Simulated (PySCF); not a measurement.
Isomers of C2H12Ge2Si, mass 211.913 u with the commonest isotopes. Level of theory: PySCF, PBE0-D3(BJ)/def2-SVP geometry optimisation, gas phase. One conformer each, none proved a minimum here; rigid rotors.

Question: Order these by rotational constant C, largest first.
A. `[CH3:1][CH2:2][SiH2:3][GeH2:4][GeH3:5]` with C1–C2–Si3–Ge4 60°, C2–Si3–Ge4–Ge5 41°
B. Si(GeH3)2Me2 (`C[Si](C)([GeH3])[GeH3]`)
C. `[CH3:1][CH2:2][GeH2:3][GeH2:4][SiH3:5]` with C1–C2–Ge3–Ge4 57°, C2–Ge3–Ge4–Si5 43°

Answer: C (756.8 MHz), A (681.9 MHz), B (645.6 MHz).

Question: Order these by radius of gyration √(Σ m r²/M), largest first.
A. `[CH3:1][CH2:2][SiH2:3][GeH2:4][GeH3:5]` with C1–C2–Si3–Ge4 60°, C2–Si3–Ge4–Ge5 41°
B. `[CH3:1][CH2:2][GeH2:3][GeH2:4][SiH3:5]` with C1–C2–Ge3–Ge4 57°, C2–Ge3–Ge4–Si5 43°
C. `C[Si](C)([GeH3])[GeH3]` (Si(GeH3)2Me2)

Answer: C (2.025 Å), A (1.940 Å), B (1.859 Å).

Question: Order these by rotational constant B, largest first.
A. `[CH3:1][CH2:2][SiH2:3][GeH2:4][GeH3:5]` with C1–C2–Si3–Ge4 60°, C2–Si3–Ge4–Ge5 41°
B. Si(GeH3)2Me2 (`C[Si](C)([GeH3])[GeH3]`)
C. `[CH3:1][CH2:2][GeH2:3][GeH2:4][SiH3:5]` with C1–C2–Ge3–Ge4 57°, C2–Ge3–Ge4–Si5 43°

Answer: C (937.9 MHz), A (874.0 MHz), B (748.4 MHz).

```json
{"SMILES": "C[Si](C)([GeH3])[GeH3]", "point group": "near C2", "Ia (u·Å²)": "280.16", "Ib (u·Å²)": "675.26", "Ic (u·Å²)": "782.82", "κ": "-0.82", "μa (D)": "0.01", "μb (D)": "1.43", "μc (D)": "0.01"}
{"SMILES": "CC[SiH2][GeH2][GeH3]", "point group": "C1", "Ia (u·Å²)": "275.56", "Ib (u·Å²)": "578.27", "Ic (u·Å²)": "741.16", "κ": "-0.67", "μa (D)": "0.61", "μb (D)": "0.72", "μc (D)": "0.08"}
{"SMILES": "C[CH2][GeH2][GeH2][SiH3]", "point group": "C1", "Ia (u·Å²)": "258.19", "Ib (u·Å²)": "538.81", "Ic (u·Å²)": "667.78", "κ": "-0.70", "μa (D)": "0.67", "μb (D)": "0.61", "μc (D)": "0.04"}
```

Time and hardware: 3 timed runs behind this (PBE0-D3(BJ)/def2-SVP geometry optimisation; inputs of 17 atoms) took 86 s to 2.4 min of wall time each, on one thread of Arm Neoverse V1 or Intel Xeon 6975P-C (where recorded). Some hosts were shared with other jobs, which can slow a run.
